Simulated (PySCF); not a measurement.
# NMR parameters of [closo-1-(CF3)B12H11]2-

[closo-1-(CF3)B12H11]2-, [CH11B12F3]2-, point group Cs.

Geometry:
```json
{"atom": "B1", "x (Å)": "-0.969", "y (Å)": "-0.734", "z (Å)": "0.234"}
{"atom": "B2", "x (Å)": "0.383", "y (Å)": "-0.596", "z (Å)": "1.381"}
{"atom": "B3", "x (Å)": "-1.177", "y (Å)": "0.823", "z (Å)": "-0.601"}
{"atom": "B4", "x (Å)": "1.664", "y (Å)": "1.270", "z (Å)": "-0.404"}
{"atom": "B5", "x (Å)": "0.065", "y (Å)": "1.933", "z (Å)": "0.027"}
{"atom": "B6", "x (Å)": "1.027", "y (Å)": "1.058", "z (Å)": "1.248"}
{"atom": "B7", "x (Å)": "1.408", "y (Å)": "-0.254", "z (Å)": "-1.295"}
{"atom": "B8", "x (Å)": "-0.731", "y (Å)": "0.779", "z (Å)": "1.130"}
{"atom": "B9", "x (Å)": "1.857", "y (Å)": "-0.294", "z (Å)": "0.431"}
{"atom": "B10", "x (Å)": "-0.348", "y (Å)": "-0.532", "z (Å)": "-1.417"}
{"atom": "B11", "x (Å)": "0.616", "y (Å)": "-1.409", "z (Å)": "-0.193"}
{"atom": "B12", "x (Å)": "0.301", "y (Å)": "1.122", "z (Å)": "-1.545"}
{"atom": "C13", "x (Å)": "-2.227", "y (Å)": "-1.694", "z (Å)": "0.538"}
{"atom": "F14", "x (Å)": "-2.272", "y (Å)": "-2.820", "z (Å)": "-0.228"}
{"atom": "F15", "x (Å)": "-3.440", "y (Å)": "-1.108", "z (Å)": "0.344"}
{"atom": "F16", "x (Å)": "-2.280", "y (Å)": "-2.157", "z (Å)": "1.816"}
{"atom": "H17", "x (Å)": "0.400", "y (Å)": "-1.216", "z (Å)": "2.425"}
{"atom": "H18", "x (Å)": "-2.270", "y (Å)": "1.210", "z (Å)": "-0.961"}
{"atom": "H19", "x (Å)": "2.617", "y (Å)": "1.995", "z (Å)": "-0.634"}
{"atom": "H20", "x (Å)": "-0.133", "y (Å)": "3.131", "z (Å)": "0.110"}
{"atom": "H21", "x (Å)": "1.521", "y (Å)": "1.626", "z (Å)": "2.206"}
{"atom": "H22", "x (Å)": "2.176", "y (Å)": "-0.628", "z (Å)": "-2.164"}
{"atom": "H23", "x (Å)": "-1.508", "y (Å)": "1.131", "z (Å)": "1.996"}
{"atom": "H24", "x (Å)": "2.947", "y (Å)": "-0.695", "z (Å)": "0.799"}
{"atom": "H25", "x (Å)": "-0.850", "y (Å)": "-1.113", "z (Å)": "-2.359"}
{"atom": "H26", "x (Å)": "0.798", "y (Å)": "-2.609", "z (Å)": "-0.267"}
{"atom": "H27", "x (Å)": "0.272", "y (Å)": "1.736", "z (Å)": "-2.597"}
```

Total charge -2.

GIAO calculations in PySCF 2.14 on the PBE0-D3(BJ)/def2-SVP structure: isolated species, non-relativistic, equivalent atoms averaged; basis pcSseg-1.

(1) Give the isotropic shieldings (ppm) with PBE0, wB97X-D.

(2) And the chemical shifts, against references computed in the same way?

(3) Which part of the shielding of F14/F15/F16 depends on the functional?

## Answers

(1) 
```
              atoms                        environment   PBE0  wB97X-D
        F14/F15/F16               fluorine bonded to C  245.1    248.4
                C13            carbon bonded to B, 3 F   41.1     41.2
                 B1             boron bonded to C, 5 B  117.3    118.8
                 B4             boron bonded to 5 B, H  119.5    121.3
    B5/B6/B7/B9/B12             boron bonded to 5 B, H  119.8    121.8
   B2/B3/B8/B10/B11             boron bonded to 5 B, H  119.8    121.8
H17/H18/H23/H25/H26  hydrogen on a boron bonded to 5 B  29.77    29.97
                H19  hydrogen on a boron bonded to 5 B  29.98    30.17
H20/H21/H22/H24/H27  hydrogen on a boron bonded to 5 B  29.99    30.20
 HOMO–LUMO gap (eV)                                  –   8.61    12.09
```

(2) 
```csv
atoms,"nucleus, reference",PBE0,wB97X-D
F14/F15/F16,"¹⁹F, CFCl3",-67.9,-61.3
C13,"¹³C, TMS",143.4,143.3
B1,"¹¹B, BF3·OEt2",-16.6,-17.2
B4,"¹¹B, BF3·OEt2",-18.7,-19.7
B5/B6/B7/B9/B12,"¹¹B, BF3·OEt2",-19.1,-20.2
B2/B3/B8/B10/B11,"¹¹B, BF3·OEt2",-19.1,-20.2
H17/H18/H23/H25/H26,"¹H, TMS",1.50,1.41
H19,"¹H, TMS",1.29,1.21
H20/H21/H22/H24/H27,"¹H, TMS",1.27,1.18
```

(3) Diamagnetic: PBE0 479, wB97X-D 480 ppm; paramagnetic: PBE0 -234, wB97X-D -231 ppm. The diamagnetic part, set mainly by inner electrons, hardly moves; the paramagnetic part goes with low-lying magnetically allowed excitations and carries the spread.

The ion is multiply charged and has no counter-ions or solvent here.

Unscaled 19F shifts against computed CFCl3 carry errors that often reach 10 to 50 ppm.

Wall times with 27 atoms in the input: PBE0/pcSseg-1 NMR shielding, 4 min; wB97X-D/pcSseg-1 NMR shielding, 4.6 min. They ran on one thread of Arm Neoverse N1. This isn't a like-for-like benchmark. The hosts were shared, so the times are rough.
